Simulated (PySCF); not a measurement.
## Electronic structure of Cf⁹⁷⁺ (californium, charge +97) at the PBE level

Configuration: 1s1, 2S determinant. All numbers are calculated (PySCF 2.14, the non-relativistic Hamiltonian (point nucleus), in an uncontracted even-tempered set (13 s from 380 bohr⁻², ratio 2.5; 6 p from 570 bohr⁻², ratio 2.7; 3 d from 1700 bohr⁻², ratio 2.7; 3 f from 2600 bohr⁻², ratio 2.7)).

* Total energy: -4801.35 hartree
* One-electron energy: -4801.99 hartree
* Hartree (Coulomb) energy: 30.62 hartree
* Exchange-correlation energy: -29.98 hartree
* Kinetic energy: 4801.31728 hartree
* ⟨S²⟩: 0.7500
* ⟨L²⟩: 0.000
* Sum of ⟨r⟩: 0.01531 bohr
* Sum of ⟨r²⟩: 0.0003126 bohr²
* Density at the nucleus (Gaussians lack the cusp): 296000 bohr⁻³
* Spin density at the nucleus: 296000 bohr⁻³

```csv
shell,electrons,mean orbital energy (eV),"rms radius, mean of both spins (bohr)"
1s α,1,-130042.2,0.0177
```

A non-relativistic calculation at this Z misses sizeable relativistic shifts. For one electron the Hartree and exchange-correlation energies should cancel; what remains is the self-interaction error.
